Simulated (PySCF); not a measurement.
## Optical rotation: `CC(=O)[C@@H]1C[NH2+][C@@H]1C`, [C6H12NO]+, charge +1

Cartesian coordinates in Å; atom numbers follow the order of the lines, from 1:
```xyz
20

C     2.364   -1.050   -0.200
C     1.174   -0.333    0.314
O     0.788   -0.348    1.460
C     0.370    0.489   -0.703
C    -0.045    1.814   -0.037
N    -1.239    1.114    0.507
C    -1.135    0.118   -0.617
C    -1.582   -1.283   -0.288
H     2.071   -1.726   -1.002
H     2.847   -1.610    0.597
H     3.071   -0.336   -0.622
H     0.825    0.526   -1.688
H    -0.325    2.589   -0.750
H     0.621    2.218    0.724
H    -0.924    0.620    1.368
H    -2.110    1.627    0.665
H    -1.675    0.504   -1.486
H    -1.356   -1.940   -1.125
H    -1.087   -1.674    0.597
H    -2.657   -1.308   -0.127
```

Total charge +1.

Method used: TDDFT CAM-B3LYP/def2-SVPD circular dichroism and optical rotation, one conformer, gas phase in PySCF. Geometry: GFN2-xTB.

The molecule is flexible and this is one conformer; a measurement averages over conformers.

Stereocentres: C4 R, C7 R.

What is the specific rotation at 633, 589.3, 546, 436, 405, 365, 355 nm?

[α] in deg dm⁻¹ (g/mL)⁻¹:
| λ (nm) | origin-invariant length gauge | modified velocity gauge | length gauge (centre of mass) | isotropic polarisability (au) |
| --- | --- | --- | --- | --- |
| 633 | -49.1 | -54.5 | -48.6 | 73.5 |
| 589.3 | -57.1 | -63.5 | -56.5 | 73.7 |
| 546 | -67.1 | -74.8 | -66.4 | 73.9 |
| 436 | -107.9 | -122.1 | -106.8 | 74.9 |
| 405 | -125.4 | -143.2 | -124.1 | 75.3 |
| 365 | -151.6 | -177.8 | -150.0 | 76.1 |
| 355 | -157.9 | -187.3 | -156.3 | 76.3 |

And for the mirror image at 589.3 nm?

+57.1 deg dm⁻¹ (g/mL)⁻¹ (origin-invariant length gauge): the same size and the opposite sign.

What is the molar rotation [Φ] = [α]·M/100 of the geometry above at 589.3 nm?

With M = 114.17 g/mol, -65.2 deg cm² dmol⁻¹ (origin-invariant length gauge).

The first excitation lies at 4.54 eV (273 nm) with R = +0.6 × 10⁻⁴⁰ esu² cm² (velocity form).

Time and hardware: the PySCF run behind this (20 atoms in its input) took 2.7 min (wall time) on one thread of Arm Neoverse V2, with a peak memory of 1.2 GiB. The host was shared, so the time is rough.
